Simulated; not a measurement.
```yaml
crystal:
  periodic: [false, false, false]
  atoms:
    - {symbol: O, position_ang: [-0.009296, 1.282032, -0.884788]}
    - {symbol: B, position_ang: [0.259684, 0.130005, -0.217900]}
    - {symbol: O, position_ang: [1.425799, -0.577168, -0.298605]}
    - {symbol: C, position_ang: [-0.837403, -0.480252, 0.742139]}
    - {symbol: F, position_ang: [-2.000957, 0.268408, 0.787676]}
    - {symbol: H, position_ang: [0.690107, 1.609881, -1.454337]}
    - {symbol: H, position_ang: [2.099835, -0.216391, -0.878162]}
    - {symbol: H, position_ang: [-1.095895, -1.497947, 0.424417]}
    - {symbol: H, position_ang: [-0.443275, -0.564868, 1.762459]}
basis:
  gaussian: {orbitals: x2c-TZVPPall}
hamiltonian: {xc: {name: LC-wPBE}}
```

```sh
$ dft run in.yaml --threads 2 --pin off --events-out ev --progress --plain --max-ram 4352MiB
```

Output, abridged:

```
Functional definition: LC-wPBE
1044 factors; their error is unknown
333 factors; integrals over basis functions are off by at most 1.9e-5 eV
mean field evaluation 1: about -8590.4523 eV, gradient 6.4e1 eV
mean field evaluation 2: about -8591.2757 eV, gradient 6.3e1 eV
mean field evaluation 4: about -8596.7885 eV, gradient 1.7e0 eV
mean field evaluation 8: about -8596.7949 eV, gradient 4.0e-2 eV
mean field evaluation 16: about -8596.7772 eV, gradient 4.8e-5 eV
mean field -8596.77719566 eV, -315.9257348357 hartree, gradient 4.8e-5 eV, S^2 0.000000; 0 other end points of the search recorded, 0 dependent functions left out
reference -8596.77719567 eV, -315.9257348359 hartree; 20, 20 occupied and 191, 191 virtual orbitals, 1044 factors
Total energy: -8596.77719567 eV, -315.9257348359 hartree
Relativity: scalar
```

It took 3 s on 2 threads of an Arm Neoverse V1 on a shared host, with 0.39 GiB of host memory at the peak.
